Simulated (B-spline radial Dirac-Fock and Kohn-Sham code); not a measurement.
**Rn⁺: non-radiative channels of the M4 vacancy**

System: the Rn⁺ ion, configuration [Xe] 4f14 5d10 6s1 6p6 (not the ground configuration).

These are calculated numbers from a radial B-spline solver; the model is independent-particle radiative and Coulomb Auger rates from relativistic LDA hole-state orbitals, with Dirac-Fock energies. Kinetic energies are configuration averages from the vacuum level; the two-hole energies are estimated from single-hole states.

```
transition  kinetic energy (eV)  width (meV)  share (%)
   M4-M5O4                41.83          152        5.1
   M4-N1N4               1298.6         94.9        3.2
   M4-N3N4               1599.9          168        5.6
   M4-N4N4               1832.4          155        5.2
   M4-N4N5               1861.3          306       10.3
   M4-N4N6               2170.0          183        6.2
   M4-N4N7               2173.8          218        7.3
   M4-N5N6               2196.6          212        7.1
   M4-N6N6               2502.7          206        6.9
   M4-N6N7               2508.7          593       19.9
```

The listed channels hold 77 % of the non-radiative rate. Summed by principal shells, of 2.98 eV in all: MNN 81.3 %, MNO 11.6 %, MMO 5.9 %, MOO 0.6 %, MNP 0.4 %, MMP 0.2 %.
